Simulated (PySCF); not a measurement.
Two species compared at the same levels of theory.

First species: CH₈O₃Si₃.
Numbering: `[CH3:1][SiH:2]1[O:3][SiH2:4][O:5][SiH2:6][O:7]1` (hydrogens: H8, H9, H10 on C1; H11 on Si2; H12, H13 on Si4; H14, H15 on Si6)

Second species: C3H8Si2.
SMILES: `C#C[SiH2]C[SiH3]`

Levels: CAM-B3LYP/def2-SVPD for HOMO energy, LUMO energy, HOMO–LUMO gap and static isotropic polarisability; TDDFT CAM-B3LYP/def2-SVPD for lowest singlet excitation; TDA CAM-B3LYP/def2-SVPD for lowest triplet excitation (Tamm–Dancoff). Geometries: GFN2-xTB. Each species is one conformer at its optimised geometry, gas phase, non-relativistic unless stated; the electronic structure was computed with PySCF and density fitting.

The conformers computed, where there is a choice (atom-mapped SMILES and torsion angles):
- `[CH:1]#[C:2][SiH2:3][CH2:4][SiH3:5]`: C2–Si3–C4–Si5 -65°

The conformers of `C[SiH]1O[SiH2]O[SiH2]O1` aren't listed.

Question: Which of the two has the higher HOMO energy, and by how much?

Answer: The second: -9.50 eV against -9.56 eV, a difference of 0.06 eV.

Question: Which has the higher static isotropic polarisability?

Answer: The second: 86.6 au against 84.7 au, a difference of 1.9 au.

Question: Which has the higher S1 energy?

Answer: The first: 7.46 eV against 6.14 eV, a difference of 1.32 eV.

Question: Which has the higher T1 energy?

Answer: The first: 7.15 eV against 5.08 eV, a difference of 2.07 eV.

Question: Which of the two has the higher LUMO energy, and by how much?

Answer: The first: 0.94 eV against 0.80 eV, a difference of 0.14 eV.

Question: Which has the higher HOMO–LUMO gap?

Answer: The first: 10.50 eV against 10.30 eV, a difference of 0.20 eV.

On the first: No computed singlet falls in the visible range (750 to 380 nm, 1.65 to 3.26 eV); S1 lies 4.20 eV above its blue end. In wavenumbers S1 is 60200 cm⁻¹ (1 eV = 8065.54 cm⁻¹).

On the second: The principal polarisabilities are 72.0, 87.7 and 100.0 au; their mean is the isotropic value. The 8 singlets span 6.14 to 8.28 eV, and their oscillator strengths add up to 0.28.

Timing: of two timed runs behind this (TDDFT CAM-B3LYP/def2-SVPD; inputs of 13 to 15 atoms), the shorter took 29 s of wall time and the longer 57 s, on one thread of Intel Xeon Platinum 8488C (where recorded). Some hosts were shared, so the times are rough.
